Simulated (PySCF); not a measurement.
This PySCF input asks for the NMR shieldings of Ga(NMe3)Et3, C9H24GaN; the geometry comes from PBE0-D3(BJ)/def2-SVP.

```python
import basis_set_exchange as bse
import numpy as np
from pyscf import gto, dft
from pyscf.prop import nmr

atoms = """
Ga   -0.049140   -0.108934   -0.438161
N    -0.000164   -0.071671    1.761468
C     0.238027   -1.435073    2.232036
C     1.082252    0.808972    2.197472
C    -1.289254    0.419215    2.242124
H     0.308552   -1.466974    3.335490
H     1.175338   -1.814844    1.803123
H    -0.580733   -2.089207    1.906547
H     2.041824    0.426276    1.827038
H     0.931455    1.815705    1.787224
H     1.122027    0.871521    3.301286
H    -1.455143    1.441432    1.878534
H    -2.094892   -0.219400    1.854893
H    -1.329252    0.418060    3.347524
C     1.905071   -0.262833   -0.863330
C     2.130248   -0.603520   -2.336430
H     2.374125   -1.041478   -0.233497
H     2.428478    0.678423   -0.617849
H     3.198994   -0.679617   -2.603768
H     1.664289   -1.565580   -2.607285
H     1.690479    0.157645   -3.002859
C    -0.949193    1.614270   -0.934214
C    -0.261595    2.926203   -0.569778
H    -1.994607    1.613090   -0.576530
H    -1.037604    1.549210   -2.035163
H    -0.731295    3.807067   -1.042095
H    -0.279332    3.119356    0.517262
H     0.799352    2.931026   -0.870957
C    -1.176460   -1.738524   -0.766637
C    -1.740266   -1.765802   -2.187290
H    -2.014407   -1.778136   -0.045672
H    -0.581988   -2.651759   -0.585158
H    -2.368763   -2.651971   -2.385955
H    -2.362548   -0.879543   -2.395065
H    -0.939007   -1.769396   -2.945069
"""
names = {"Ga": "pcSseg-2", "N": "pcSseg-1", "C": "pcSseg-1", "H": "pcSseg-1"}
basis = {el: gto.basis.parse(bse.get_basis(n, elements=[el], fmt="nwchem")) for el, n in names.items()}
mol = gto.M(atom=atoms, basis=basis, charge=0, verbose=0)
mf = dft.RKS(mol, xc="B3LYP")
mf.grids.level = 2
mf.grids.alignment = dft.numint.BLKSIZE   # the property module wants whole blocks of grid points
mf.conv_tol = 1e-9
mf.kernel()

calc = nmr.RKS(mf)   # GIAO
C = mf.mo_coeff
Co = C[:, mf.mo_occ > 0]
resp = mf.gen_response(singlet=True, hermi=2)
def vind(x):   # induced exchange potential for any number of trial vectors
    d = np.einsum("pi,xij,qj->xpq", C, 2 * x.reshape(-1, C.shape[1], Co.shape[1]), Co, optimize=True)
    return np.einsum("xpq,pi,qj->xij", resp(d - d.transpose(0, 2, 1)), C, Co, optimize=True).ravel()
mo1, _ = nmr.rhf.solve_mo1(calc, with_cphf=vind)
sigma = calc.kernel(mo1)
for i, s in enumerate(sigma):   # ppm
    print("%2d %-2s %9.2f" % (i, mol.atom_pure_symbol(i), np.trace(s) / 3))
```

**Question.** Give the expected output.

**Answer.** 
```
 0 Ga   1322.14
 1 N     212.20
 2 C     130.96
 3 C     130.47
 4 C     131.61
 5 H      29.91
 6 H      29.02
 7 H      29.13
 8 H      29.08
 9 H      28.80
10 H      29.82
11 H      28.82
12 H      28.85
13 H      29.75
14 C     175.91
15 C     166.28
16 H      31.43
17 H      30.86
18 H      29.91
19 H      30.24
20 H      30.36
21 C     177.30
22 C     164.53
23 H      31.16
24 H      30.96
25 H      29.82
26 H      30.52
27 H      30.09
28 C     172.61
29 C     165.42
30 H      31.46
31 H      31.09
32 H      29.97
33 H      30.39
34 H      30.40
```

These numbers come from an equivalent density-fitted implementation of the same equations, which agrees with the script to about 0.01 ppm for H and up to a few tenths of a ppm for heavy atoms, so last digits may differ.

**Question.** Turn these shieldings into chemical shifts. Scale: [Ga(H2O)6]3+ for 71Ga (1798.95 ppm); NH3 for 15N (263.54 ppm); 13C (179.24 ppm), 1H (31.38 ppm) vs TMS (reference shieldings calculated alike).

**Answer.** Averaging equivalent atoms: Ga 0: 477; N 1: 51.3; C 2/3/4: 48.2; C 15/22/29: 13.8; C 14/21/28: 4.0; H 5/6/7/8/9/10/11/12/13: 2.14; H 18/19/20/25/26/27/32/33/34: 1.19; H 16/17/23/24/30/31: 0.22 ppm. Experimental scales use liquid or dissolved standards, which lie at an offset from isolated NH3 (liquid NH3: subtract about 20 ppm).

Relativistic effects, spin–orbit coupling among them, are left out; they matter for Ga and for the light atoms bonded to it.

Size and cost of the density-fitted run: 353 basis functions; peak memory 2.9 GiB.

The B3LYP/pcSseg-1 Ga:pcSseg-2 NMR shielding run behind this (35 atoms in its input) took 2.1 min of wall time on 2 threads of Intel Xeon Platinum 8488C. The host was shared with other jobs.
